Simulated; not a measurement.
`[GaH2][I]` + `C[CH](Cl)[GeH3]` → `[GaH2][GeH3]` + `CC(Cl)I`  (formal exchange of groups at a Ga–I bond)

Isolated molecules relaxed with PBE0-D4/def2-TZVP; ΔE leaves out vibrations. CCSD(T)/CBS is the MP2 limit (def2-TZVPP, def2-QZVPP) plus CCSD(T) − MP2 in def2-TZVPP, frozen cores. Functionals use def2-TZVPP. def2 core potentials past Kr. For Ga, Ge, I outer-core shells are correlated without core-valence functions, which leaves a few kJ/mol of doubt a bond. Scalar relativity is left out up to krypton.

`[GaH2][I]`:

Z-matrix (Å, degrees):
```
Ga
I 1 2.491
H 1 1.558 2 115.9
H 1 1.558 2 115.9 3 -180.0
```

`C[CH](Cl)[GeH3]`:

```xyz
11

C     0.121    0.953    1.080
C     0.605   -0.220    0.259
Cl    0.682   -1.701    1.274
Ge   -0.538   -0.618   -1.301
H     0.120    1.859    0.467
H     0.771    1.124    1.941
H    -0.893    0.787    1.448
H     1.627   -0.055   -0.084
H     0.034   -1.817   -2.068
H    -0.577    0.618   -2.220
H    -1.953   -0.930   -0.795
```

`[GaH2][GeH3]`:

Cartesian coordinates in Å:
```
Ga 0.527 -0.937 0.916
Ge -0.365 0.703 -0.661
H -0.185 -1.179 2.297
H 1.802 -1.784 0.557
H 0.701 1.250 -1.627
H -1.459 0.041 -1.526
H -1.021 1.905 0.044
```

`CC(Cl)I`:

Z-matrix (Å, degrees):
```
C
C 1 1.504
H 1 1.090 2 111.0
H 1 1.091 2 110.0 3 120.5
H 1 1.093 2 109.3 3 -119.8
Cl 2 1.768 1 111.3 3 61.5
I 2 2.156 1 110.9 3 -62.5
H 2 1.086 1 112.8 3 -178.6
```

```tsv
species	PBE0-D4 energy (Eh)
`[GaH2][I]`	-2223.56024
`C[CH](Cl)[GeH3]`	-2617.15611
`[GaH2][GeH3]`	-4004.32240
`CC(Cl)I`	-836.34327
```

Question: Work out ΔE.

Answer: ΔE = (-4004.32240) + (-836.34327) − (-2223.56024) − (-2617.15611) = 0.05068 Eh = +31.8 kcal/mol. CCSD(T)/CBS gives +32.4 kcal/mol.

Largest T1 diagnostic among the species: 0.013.

In def2-TZVPP, CCSD(T) changes the Hartree–Fock value by −5.9 kcal/mol (the triples alone add −0.8 kcal/mol) and MP2 changes it by −4.9 kcal/mol. From PBE to PBE0 (25 % exact exchange), in def2-TZVPP and without D4, ΔE moves by +2.5 kcal/mol.

Wall-clock times of runs on species here (4 to 11 atoms): PBE0-D4/def2-TZVPP single point (4 runs), 0.85 to 2.9 s each; MP2/def2-QZVPP single point (4 runs), 6 to 23 s each; PBE0-D4/def2-TZVP relaxation (4 runs), 5.5 to 19 s each; PBE0-D4/def2-TZVP vibrational analysis (3 runs), 24 to 94 s each; CCSD(T)/def2-TZVPP single point (4 runs), 7.5 s to 2.4 min each. They ran on 2 to 4 threads of Arm Neoverse V2 (where recorded). Some hosts were shared with other jobs. The program was a development build.
